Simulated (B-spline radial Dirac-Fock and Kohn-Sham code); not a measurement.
## Conversion-electron coefficients: Ts, 200 keV

Z = 117 (tennessine), transition energy 200 keV. These are calculated numbers from a radial B-spline solver; the model is a Dirac-Hartree-Slater potential of the neutral atom with a Latter tail (no hole, which puts coefficients of high multipoles low close above an edge), finite nucleus with surface currents. The K shell is not open to conversion at this energy. Subshells that would emit electrons below 1 keV are left out.

```tsv
subshell	electron energy (keV)	E1	E4	E5	M1	M2
L1	154.78	0.0149	20.9	102	5.88	26.2
L2	155.62	0.0147	238	1320	1.46	4.59
L3	169.77	0.00606	38.2	212	0.00774	3.74
M1	187.70	0.00367	10.1	59.7	1.47	7.64
M2	188.18	0.00356	95.0	620	0.411	1.52
M3	191.64	0.00167	13.7	81.9	0.00233	1.24
M4	192.45	0.000136	6.46	137	0.000166	0.0317
M5	193.01	0.000127	3.98	58.9	7.33e-05	0.000605
N1	196.38	0.00109	3.55	22.0	0.437	2.36
N2	196.63	0.00103	31.1	212	0.123	0.473
N3	197.63	0.000499	4.39	27.0	0.000716	0.390
N4	198.03	4.78e-05	2.46	53.7	5.99e-05	0.0118
N5	198.19	4.46e-05	1.53	23.0	2.62e-05	0.000219
N6	198.72	6.48e-07	0.00210	0.251	3.93e-07	3.99e-06
N7	198.76	7.47e-07	0.00532	0.290	3.48e-07	2.00e-06
total		0.0486	487	3060	10.0	49.5
```

Task: For a pure M1 transition, what fraction of decays emits a photon?

Result: 1/(1 + α) = 0.0907 with the total α = 10.0; the total includes the outer subshells that are not listed.
